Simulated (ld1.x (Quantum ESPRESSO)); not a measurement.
# thorium: TM pseudisation with LDA (PZ), fully relativistic reference atom.

```json
{
 "Element": "Th",
 "Generator": "ld1.x (Quantum ESPRESSO) 7.5",
 "Type": "norm-conserving Troullier–Martins (Kleinman–Bylander form)",
 "Functional": "LDA (PZ)",
 "Relativity": "fully relativistic",
 "Frozen core": "[Xe] 4f14 5d10",
 "Valence charge": "12",
 "Reference configuration": "5f0 6s2 6p6 6d2 7s1 7p0 (charge +1)",
 "Partial waves": "6s (bound): rc 2.45 bohr; 6d (bound): rc 3.15 bohr; 5f (bound, empty): rc 1.25 bohr; 6p (bound): rc 2.20 bohr",
 "Local potential": "the p channel",
 "Core correction": "none"
}
```

Open shells are filled in proportion to 2j + 1 (rel_dist='average').

Occupied shells without a wave of their own: 7s. They enter only through the test configuration that unscreens the potential.

All-electron outer shells of the reference configuration (LDA (PZ), scalar-relativistic, ld1.x):

```csv
shell,level (eV),outermost node (bohr),outermost maximum (bohr)
5p,-196.65,0.42,0.73
5d,-97.06,0.44,0.84
6s,-52.24,0.81,1.40
6p,-29.52,0.92,1.67
5f,-10.03,0.46,1.15
7s,-9.72,1.81,3.36
6d,-8.83,1.12,2.40
7p,-5.65,2.24,4.37
```

Results:

```
Configuration tests : 1 of 7 tests not solved or not reliable; not counted: 5f0 6s2 6p6 6d2 7s0 7p2 (solver errors, printed error -8.9 eV)
```

A Bessel basis up to 400 Ry misses an occupied level by 0.49 Ry, so cutoffs and ghosts were not judged. The potential misses its own reference levels by up to 5.7 eV, so it is not fit for use.

Generation and tests took about 2.7 s on one core of a shared server CPU.
